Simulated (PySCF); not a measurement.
Al(H)3(OMe2) (C₂H₉AlO), SMILES COC.[AlH3] (of its parts, which are bonded in the computed structure), neutral, multiplicity 1.

Geometry optimised at PBE-D3(BJ)/def2-SVP.

These are PBE-D3(BJ)/def2-SVP (PySCF) values and carry that method's errors.

Frequencies are harmonic and unscaled.

```csv
mode,ν (cm⁻¹),IR (km/mol),moving atoms (share of kinetic energy)
1,88,0.7,"H 85 %, C 13 %"
2,108,2.2,"H 54 %, O 32 %"
3,198,0.0,H 98 %
4,210,2.5,"H 37 %, C 36 %, O 15 %, Al 12 %"
5,239,1.1,"H 74 %, O 10 %, C 9 %"
6,297,9.8,"Al 38 %, C 27 %, H 21 %, O 14 %"
7,452,26.6,"O 33 %, H 31 %, C 27 %, Al 10 %"
8,497,24.7,"H 85 %, O 10 %"
9,501,18.3,H 89 %
10,738,531.1,H 91 %
11,746,180.8,H 94 %
12,753,164.7,H 95 %
13,913,36.4,"C 53 %, O 26 %, H 21 %"
14,1070,54.0,"H 43 %, C 36 %, O 20 %"
15,1118,1.3,"H 81 %, C 19 %"
16,1140,70.7,"H 39 %, O 33 %, C 28 %"
17,1157,3.8,"H 72 %, C 18 %, O 10 %"
18,1227,2.2,"H 58 %, C 25 %, O 17 %"
19,1386,5.0,H 90 %
20,1405,6.9,"H 91 %, C 8 %"
21,1406,6.5,H 96 %
22,1413,12.1,H 96 %
23,1420,19.2,H 95 %
24,1439,7.4,H 92 %
25,1803,258.3,H 96 %
26,1822,289.1,H 95 %
27,1827,54.2,H 99 %
28,2954,20.9,H 97 %
29,2959,35.5,H 97 %
30,3046,34.3,"H 90 %, C 10 %"
31,3051,0.1,"H 90 %, C 10 %"
32,3106,0.2,"H 90 %, C 10 %"
33,3107,0.6,"H 90 %, C 10 %"
```
